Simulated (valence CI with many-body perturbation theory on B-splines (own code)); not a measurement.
## Questions on Rf⁷²⁺

Computed by configuration interaction combined with many-body perturbation theory (CI+MBPT): four valence electrons over a frozen Dirac-Fock core [Ar] 3d10, radial functions for each j: 9 s, 9 p, 8 d, 6 f, 3 g, 1 h, with the one-electron correlation potential Σ1, the two-electron term Σ2, the three-electron term Σ3, Breit, model QED; selected CI, second order for the rest, scaled by the run's own slope (own B-spline code, finite nucleus).

The last digits are not significant, and no measured levels were compared; by estimate large intervals hold to a few tenths of a per cent, small ones and those within an open d or f shell to about a per cent.

Levels are named by their leading jj configuration (3d3/2^4 stands for four electrons in 3d with j = 3/2), which in mixed levels can hold well under half, so a name can repeat and another be missing.

Rates and lifetimes use the calculated energies. Strong lines usually hold to 10 to 20 %, long lifetimes can be off by a factor of two.

Problem. What is the ground level?

Solution. (4s^2 4p1/2^2) J=0, composition 68 % 4s2.4p2 3P + 32 % 4s2.4p2 1S.

Problem. Where does the other parity begin?

Solution. At (4s 4p1/2^2 4p3/2) J=2, 796.8 eV.

Problem. How well does LS coupling describe the low levels?

Solution. Among the lowest 20 levels the leading LS term, summed over configurations, holds 54 % on average. For single configurations the figures are 53 % in LS and 99 % in jj coupling. Terms mix most in the J = 2 level at 1205.5 eV, where the leading one holds 26 %.

Problem. What is the ionisation energy?

Solution. 6101.4 eV; NIST lists 6100 ± 70 eV (theoretical).

Problem. What are the static dipole polarisabilities of the lowest levels?

Solution. (4s^2 4p1/2^2) J=0 0.00338 bohr³, of which the core gives 0.000385.

Problem. Name the longest-lived excited levels whose lifetime is computed, and their main decay.

Solution. (4s^2 4p1/2 4p3/2) J=2 at 617.6 eV lives 4.32 ns, mostly by E2 to (4s^2 4p1/2^2) J=0; (4s^2 4p1/2 4p3/2) J=1 at 611.1 eV lives 774 ps, mostly by M1 to (4s^2 4p1/2^2) J=0.

Timing: the calculation behind this took 39 s (wall time) on one thread of Arm Neoverse V2. The host was shared, so the time is rough.
